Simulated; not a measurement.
H I, 1 electrons, occupied as 2s1 (not the ground configuration).

Method: Dirac Kohn-Sham, PBE, spin-unpolarised, spherical densities, point nucleus; computed with a radial shooting solver on a logarithmic mesh with Libxc functionals.

Energy parts (eV):
| part | energy |
|---|---|
| total | -3.454 |
| kinetic | 3.313 |
| electron-nucleus | -6.721 |
| Hartree | 2.088 |
| exchange-correlation | -2.134 |

Orbitals (lengths in bohr, moments of r in powers of bohr; <r^-3> diverges for s and p1/2; r(max) is where P^2 peaks):
2s1/2: occ. 1; eigenvalue (eV) -1.9829; r(max) 5.182

The highest occupied level is 2s1/2 at -1.983 eV. Summed over all electrons, <r^2> = 40.00 bohr^2, which gives a Langevin (diamagnetic) susceptibility term of -31.7 x 10^-6 cm^3/mol. The density falls to 0.001 e/bohr^3 at r = 1.29 bohr.

The calculation behind this took 0.02 s of wall time on one thread (processor not recorded).
